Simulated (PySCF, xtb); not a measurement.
CCl3, SMILES Cl[C-](Cl)Cl, charge -1.

Harmonic wavenumbers (cm⁻¹) from GFN2-xTB (xtb) at its own minimum, in rising order: 228, 228, 332, 549, 551, 609.

### Question
What does PBE-D3(BJ)/def2-SVPD (PySCF) give at its own minimum? (The exact figures need the calculation; the answer reports its results.)

### Answer
197, 197, 266, 443, 443, 544. Paired by order, the mean absolute difference is 68 cm⁻¹ and the zero-point energies are 3.6 and 3.0 kcal/mol.
